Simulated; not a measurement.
Species: Cn0.5+. Configuration: [Xe] 4f14 5d10 5f14 6s1.5 6p6 6d10 7s2 (fractional occupations, a model configuration).

Method: Dirac Kohn-Sham, PBE, spin-unpolarised, spherical densities, finite nucleus; Fermi nuclear charge, rms radius 6.07 fm (estimated from 0.836 A^(1/3) + 0.57 fm); computed with a radial shooting solver on a logarithmic mesh with Libxc functionals.

Energy parts (eV):
total: -1288553.42
kinetic: 1838684.53
electron-nucleus: -3567306.09
Hartree: 459195.61
exchange-correlation: -19127.47

Orbitals (lengths in bohr, moments of r in powers of bohr; r(max) is where P^2 peaks):
\begin{tabular}{lrrrrrr}
orbital & occ. & eigenvalue (eV) & r(max) & <r^4> & <r^2> & <r> \\ \hline
1s1/2 & 2 & -191343.5 & 0.005281 & 6.254e-08 & 0.0001411 & 0.009826 \\
2s1/2 & 2 & -38870.87 & 0.03464 & 7.492e-06 & 0.002001 & 0.04028 \\
2p1/2 & 2 & -37910.54 & 0.02255 & 3.885e-06 & 0.001285 & 0.03121 \\
2p3/2 & 4 & -27069.83 & 0.03458 & 0.00001173 & 0.002433 & 0.04461 \\
3s1/2 & 2 & -10409.70 & 0.09979 & 0.0002704 & 0.01324 & 0.1068 \\
3p1/2 & 2 & -9929.293 & 0.09065 & 0.0002171 & 0.01153 & 0.09862 \\
3p3/2 & 4 & -7310.021 & 0.1139 & 0.0004808 & 0.01750 & 0.1225 \\
3d3/2 & 4 & -6546.019 & 0.08610 & 0.0002891 & 0.01281 & 0.1044 \\
3d5/2 & 6 & -6098.349 & 0.09178 & 0.0003533 & 0.01432 & 0.1109 \\
4s1/2 & 2 & -2970.794 & 0.2211 & 0.005082 & 0.05958 & 0.2292 \\
4p1/2 & 2 & -2733.740 & 0.2152 & 0.004879 & 0.05769 & 0.2245 \\
4p3/2 & 4 & -1988.201 & 0.2578 & 0.009653 & 0.08175 & 0.2681 \\
4d3/2 & 4 & -1616.958 & 0.2438 & 0.009142 & 0.07759 & 0.2595 \\
4d5/2 & 6 & -1496.507 & 0.2547 & 0.01077 & 0.08442 & 0.2710 \\
4f5/2 & 6 & -1009.316 & 0.2082 & 0.008818 & 0.07232 & 0.2503 \\
4f7/2 & 8 & -973.9082 & 0.2128 & 0.009513 & 0.07531 & 0.2557 \\
5s1/2 & 2 & -770.4846 & 0.4407 & 0.07387 & 0.2307 & 0.4539 \\
5p1/2 & 2 & -664.2589 & 0.4444 & 0.08046 & 0.2390 & 0.4610 \\
5p3/2 & 4 & -451.2655 & 0.5244 & 0.1581 & 0.3353 & 0.5465 \\
5d3/2 & 4 & -295.8694 & 0.5420 & 0.2096 & 0.3786 & 0.5780 \\
5d5/2 & 6 & -265.6871 & 0.5646 & 0.2491 & 0.4126 & 0.6036 \\
6s1/2 & 1.5 & -141.5060 & 0.8739 & 1.292 & 0.9605 & 0.9284 \\
6p1/2 & 2 & -103.2112 & 0.9168 & 1.727 & 1.098 & 0.9904 \\
5f5/2 & 6 & -82.7141 & 0.6077 & 0.5444 & 0.5714 & 0.7011 \\
5f7/2 & 8 & -76.3672 & 0.6201 & 0.6017 & 0.5993 & 0.7178 \\
6p3/2 & 4 & -58.8481 & 1.110 & 4.125 & 1.679 & 1.224 \\
6d3/2 & 4 & -15.7784 & 1.333 & 15.82 & 3.031 & 1.618 \\
7s1/2 & 2 & -13.8771 & 2.037 & 62.43 & 6.349 & 2.370 \\
6d5/2 & 6 & -12.3816 & 1.417 & 22.87 & 3.585 & 1.754 \\
\end{tabular}

The highest occupied level is 6d5/2 at -12.382 eV. Summed over all electrons, <r^2> = 73.87 bohr^2, which gives a Langevin (diamagnetic) susceptibility term of -58.5 x 10^-6 cm^3/mol. The electron density at the nucleus is 3.498e+07 e/bohr^3. The density falls to 0.001 e/bohr^3 at r = 4.15 bohr.

Time and hardware: the run behind this needed 0.36 s of wall time on one thread of Intel Xeon Platinum 8259CL. The host was shared with other jobs.
